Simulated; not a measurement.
Species: Hs I. Configuration: [Rn] 5f14 6d5 7s2 7p1 (not the ground configuration). Calculated with a radial shooting solver on a logarithmic mesh with Libxc functionals: Dirac Kohn-Sham, PBE, spin-unpolarised, spherical densities, point nucleus; open shells fill j = l - 1/2 first.

Unscreened Slater integrals over Kohn-Sham orbitals (eV). Large and small components are both included. Empty in this configuration: 7p3/2.

integral           value
F0(7p1/2,7p1/2)   6.8878
F0(7p1/2,6d5/2)   8.2293
G3(7p1/2,6d5/2)   1.9550
F0(7p1/2,6d3/2)   8.3682
G1(7p1/2,6d3/2)   2.4501
F0(7p1/2,7s1/2)   7.7350
G1(7p1/2,7s1/2)   4.8573
F0(7p1/2,7p3/2)   5.6455
G2(7p1/2,7p3/2)   2.5064
F0(6d5/2,6d5/2)   11.711
F2(6d5/2,6d5/2)   6.0570
F4(6d5/2,6d5/2)   3.9863
F0(6d5/2,6d3/2)   12.190
F2(6d5/2,6d3/2)   6.3039
G2(6d5/2,6d3/2)   6.2717
G4(6d5/2,6d3/2)   4.1403
F0(6d5/2,7s1/2)   9.9917
G2(6d5/2,7s1/2)   3.9266
F0(6d5/2,7p3/2)   6.2419
F2(6d5/2,7p3/2)   1.9140
G1(6d5/2,7p3/2)   1.0767
G3(6d5/2,7p3/2)  0.77706
F0(6d3/2,6d3/2)   12.735
F2(6d3/2,6d3/2)   6.6410
F0(6d3/2,7s1/2)   10.251
G2(6d3/2,7s1/2)   3.5618
F0(6d3/2,7p3/2)   6.2989
F2(6d3/2,7p3/2)   1.7578
G1(6d3/2,7p3/2)  0.80011
G3(6d3/2,7p3/2)  0.61238
F0(7s1/2,7s1/2)   9.0497
F0(7s1/2,7p3/2)   6.0494
G1(7s1/2,7p3/2)   2.3134
F0(7p3/2,7p3/2)   4.9284
F2(7p3/2,7p3/2)   2.5484

Timing: the run behind this needed 0.26 s of wall time on one thread of Arm Neoverse V2. The host was shared with other jobs, which can slow a run.
